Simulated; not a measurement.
The numbers below are computed, except where a source is named.
Species: Ac4+. Configuration: [Hg] 6p4.5 6d0.5 (fractional occupations, a model configuration).

Level of theory: Dirac Kohn-Sham, Wu-Cohen GGA, spin-unpolarised, spherical densities, finite nucleus; open shells fill j = l - 1/2 first; Fermi nuclear charge, rms radius 5.6697 fm (a radial shooting solver on a logarithmic mesh with Libxc functionals).

Energy parts (hartree):
total: -25768.6486
kinetic: 30995.5156
electron-nucleus: -65888.7776
Hartree: 9572.3064
exchange-correlation: -447.6930

Orbitals (lengths in bohr, moments of r in powers of bohr; <r^-3> diverges for s and p1/2; r(max) is where P^2 peaks; r(90%) holds 90 % of the orbital's charge):
| orbital | occ. | eigenvalue (hartree) | r(90%) | <r^2> | r(max) | <r^-3> |
|---|---|---|---|---|---|---|
| 1s1/2 | 2 | -3924.289 | 0.0265 | 0.0002875 | 0.008619 | - |
| 2s1/2 | 2 | -724.8391 | 0.0938 | 0.004258 | 0.05105 | - |
| 2p1/2 | 2 | -698.8810 | 0.0815 | 0.002951 | 0.03671 | - |
| 2p3/2 | 4 | -579.4564 | 0.0945 | 0.004120 | 0.04527 | 31340 |
| 3s1/2 | 2 | -181.7143 | 0.228 | 0.02753 | 0.1439 | - |
| 3p1/2 | 2 | -169.7810 | 0.220 | 0.02479 | 0.1334 | - |
| 3p3/2 | 4 | -142.5143 | 0.244 | 0.03097 | 0.1504 | 7660 |
| 3d3/2 | 4 | -123.1353 | 0.219 | 0.02335 | 0.1160 | 1358 |
| 3d5/2 | 6 | -117.5086 | 0.226 | 0.02500 | 0.1206 | 1065 |
| 4s1/2 | 2 | -46.13059 | 0.484 | 0.1289 | 0.3210 | - |
| 4p1/2 | 2 | -40.78436 | 0.488 | 0.1290 | 0.3172 | - |
| 4p3/2 | 4 | -33.79782 | 0.538 | 0.1576 | 0.3507 | 1980 |
| 4d3/2 | 4 | -25.14845 | 0.551 | 0.1587 | 0.3393 | 326.4 |
| 4d5/2 | 6 | -23.85297 | 0.566 | 0.1680 | 0.3491 | 249.3 |
| 4f5/2 | 6 | -12.51820 | 0.586 | 0.1665 | 0.2999 | 59.84 |
| 4f7/2 | 8 | -12.19188 | 0.595 | 0.1713 | 0.3042 | 56.23 |
| 5s1/2 | 2 | -10.92431 | 1.01 | 0.5711 | 0.6750 | - |
| 5p1/2 | 2 | -8.90602 | 1.07 | 0.6273 | 0.6974 | - |
| 5p3/2 | 4 | -7.33381 | 1.18 | 0.7681 | 0.7695 | 443.5 |
| 5d3/2 | 4 | -4.37759 | 1.38 | 1.008 | 0.8432 | 58.60 |
| 5d5/2 | 6 | -4.14901 | 1.42 | 1.071 | 0.8677 | 44.18 |
| 6s1/2 | 2 | -2.74261 | 2.21 | 2.734 | 1.452 | - |
| 6p1/2 | 2 | -2.15696 | 2.46 | 3.351 | 1.586 | - |
| 6p3/2 | 2.5 | -1.87666 | 2.72 | 4.099 | 1.760 | 78.77 |
| 5f5/2 | 0 | -1.23718 | 2.45 | 2.868 | 1.201 | 4.266 |
| 5f7/2 | 0 | -1.21524 | 2.49 | 2.969 | 1.224 | 3.946 |
| 6d3/2 | 0.5 | -1.14852 | 3.56 | 6.863 | 2.221 | 8.040 |
| 6d5/2 | 0 | -1.11707 | 3.65 | 7.223 | 2.281 | 6.150 |
| 7s1/2 | 0 | -1.04750 | 4.52 | 11.62 | 3.096 | - |
| 7p1/2 | 0 | -0.86910 | 5.07 | 14.65 | 3.497 | - |
| 7p3/2 | 0 | -0.79801 | 5.46 | 17.07 | 3.803 | 20.63 |

The highest occupied level is 6d3/2 at -31.253 eV. The configuration is held as typed, so some empty levels lie below it. The electron density at the nucleus is 4.842e+06 e/bohr^3.

Cost: the run behind this took 0.2 s of wall time on one thread (processor not recorded).
